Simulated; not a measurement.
The numbers below are computed, except where a source is named.
Effect of the nuclear size on neutral flerovium, [Rn] 5f14 6d10 7s2 7p2. Level of theory: Dirac Kohn-Sham, exchange-only LDA, spin-unpolarised, spherical densities, finite nucleus; open shells are shared between the two j in proportion to 2j + 1; Fermi nuclear charge, rms radius 6.1 fm (a radial shooting solver on a logarithmic mesh with Libxc functionals). The rms radius is varied about that value; shifts are against it.

rms radius (fm)  total energy shift (eV)  density at nucleus (e/bohr^3)  1s1/2 shift (meV)  2s1/2 shift (meV)  6s1/2 shift (meV)  6p1/2 shift (meV)  7s1/2 shift (meV)  7p1/2 shift (meV)  7p3/2 shift (meV)
5.3345                              -786                       4.76e+07            -277000             -60500               -319              -48.3              -41.1              -2.19               1.79
5.8778                              -231                      4.331e+07             -81400             -17800              -93.8              -14.2              -12.1             -0.648              0.527
6.1036                                 0                      4.175e+07              0.000              0.000              0.000              0.000              0.000              0.000              0.000
6.5125                               420                       3.92e+07             148000              32200                170               25.9               21.9               1.18             -0.959
6.9093                               828                        3.7e+07             291000              63500                335               51.2               43.1               2.34              -1.89

Slopes of the eigenvalues against <r^2> in GHz/fm^2, as finite differences over the two radii next to the reference (eigenvalue slopes, not the field-shift constants of lines): 1s1/2 7040000, 2s1/2 1540000, 6s1/2 8110, 6p1/2 1230, 7s1/2 1040, 7p1/2 56.3, 7p3/2 -45.7.

Cost: 5 timed runs behind this took 0.31 s of wall time each, on one thread (processor not recorded).
